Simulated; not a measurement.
A set of 12 reactions (ligand exchange), with CCSD(T)/CBS values in kJ/mol:

```
                                                                            reaction      ΔE
                                                       `OBOCF` + H–F → `FBOCF` + H₂O    -9.2
                 `C[Se][GaH][Cl]` + `[SiH3][SeH]` → `[SiH3][Se][GaH][Cl]` + `C[SeH]`    -2.3
                           `BCC(=N)N` + `S[CH2][GeH3]` → `BS[CH2][GeH3]` + `CC(=N)N`  -105.8
`O[SiH2]S[SiH](Cl)Cl` + `[NH2][GeH2][Cl]` → `[Cl][GeH2][NH][SiH](Cl)Cl` + `O[SiH2]S`    -3.3
              `C[SiH2][Si](F)(F)F` + `OC(F)(F)F` → `C[SiH2]OC(F)(F)F` + `F[SiH](F)F`  -105.7
                          `[NH2][Al]([NH2])[Cl]` + H₂S → `[NH2][Al]([SH])[Cl]` + NH₃   -24.0
                                       `[SiH3][SiH]1BO1` + H₂S → `S[SiH]1BO1` + SiH₄   -62.8
                  `[F][Ge]([SH])([Cl])[Cl]` + H₂S → `[SH][Ge]([SH])([Cl])[Cl]` + H–F     5.2
                                           `CN(C)B(F)F` + `C=N` → `C=NB(F)F` + `CNC`    63.1
                                                 `BB(Cl)OC` + H–F → `COB(F)Cl` + BH₃  -145.7
                     `C[S][Ti]([F])([F])[Cl]` + HI → `[F][Ti]([F])([Cl])[I]` + CH₃SH   -37.8
                                                  `COB(S)Cl` + H₂S → `COB(S)S` + HCl    21.9
```

Program: an electronic-structure code. Geometries: PBE0-D4/def2-TZVP. ΔE: electronic, gas phase. CCSD(T)/CBS is the MP2 limit (def2-TZVPP, def2-QZVPP) plus CCSD(T) − MP2 in def2-TZVPP, frozen cores. Small cases extrapolate CCSD(T) itself. Functionals use def2-TZVPP. B3LYP here is the variant with VWN-RPA as its local correlation; programs differ in this. Elements past krypton have def2 core potentials. For Ga, Ge, I, Se, Ti outer-core shells are correlated without core-valence functions, which leaves a few kJ/mol of doubt a bond. Scalar relativity is left out up to krypton. Each species was taken in one conformer, which may not be the lowest.

Problem. Give the mean, mean absolute and largest difference (level minus CCSD(T)/CBS, kJ/mol) for: PBE-D4, r2SCAN-D4, B3LYP-D4, ωB97X-V, ωB97M-V, PBE, PBE0, B3LYP, MP2/def2-TZVPP, CCSD/def2-TZVPP, CCSD(T)/def2-TZVPP, MP2/def2-QZVPP, HF/CBS(def2), MP2/CBS(def2). (Estimate.)

Solution. The program gave:
| level | mean | mean absolute | largest |
| --- | --- | --- | --- |
| PBE-D4 | 3.6 | 7.9 | 29.9 |
| r2SCAN-D4 | 0.5 | 4.1 | 9.7 |
| B3LYP-D4 | 0.4 | 3.1 | -7.4 |
| ωB97X-V | 1.2 | 3.4 | 13.7 |
| ωB97M-V | 0.0 | 3.2 | -10.0 |
| PBE | 3.5 | 7.6 | 29.2 |
| PBE0 | 1.8 | 4.9 | 20.7 |
| B3LYP | 0.3 | 5.5 | 17.0 |
| MP2/def2-TZVPP | -3.0 | 3.3 | -8.2 |
| CCSD/def2-TZVPP | -0.1 | 3.5 | 10.2 |
| CCSD(T)/def2-TZVPP | 0.0 | 1.8 | 6.7 |
| MP2/def2-QZVPP | -3.0 | 3.6 | -9.0 |
| HF/CBS(def2) | -4.4 | 14.8 | -33.4 |
| MP2/CBS(def2) | -3.0 | 4.1 | -9.4 |

The largest T1 diagnostic in the set is 0.025, for `C[S][Ti]([F])([F])[Cl]` (customary mark 0.02).

CCSD(T)/CBS is a level of theory with its own doubt, and the functionals carry their triple-zeta basis error, so these figures describe this set and don't rank the functionals.

Wall-clock times of runs on species here (2 to 12 atoms): PBE-D4/def2-TZVPP single point (43 runs), 0.2 to 7 s each on 2 to 4 threads, plus one NVIDIA H100 GPU for 4 of the runs; B3LYP-D4/def2-TZVPP single point (43 runs), 0.25 to 13 s each on 2 to 4 threads, plus one NVIDIA H100 GPU for 4 of the runs; B97M-V/def2-TZVPP single point (36 runs), 0.45 to 22 s each on 2 to 4 threads, plus one NVIDIA H100 GPU for 2 of the runs; CCSD(T)/def2-QZVPP single point (13 runs), 0.75 s to 2.6 min each on 2 to 4 threads, plus one NVIDIA H100 GPU for 3 of the runs; PBE0-D4/def2-TZVP relaxation (43 runs), 0.6 to 96 s each on 2 to 4 threads, plus one NVIDIA H100 GPU for 8 of the runs; PBE0-D4/def2-TZVP vibrational analysis (35 runs), 0.8 s to 4.8 min each on 2 to 4 threads, plus one NVIDIA H100 GPU for 3 of the runs. They ran on various AMD EPYC, Arm Neoverse and Intel Xeon processors (where recorded). Some hosts and some GPUs were shared with other jobs. The program was a development build.
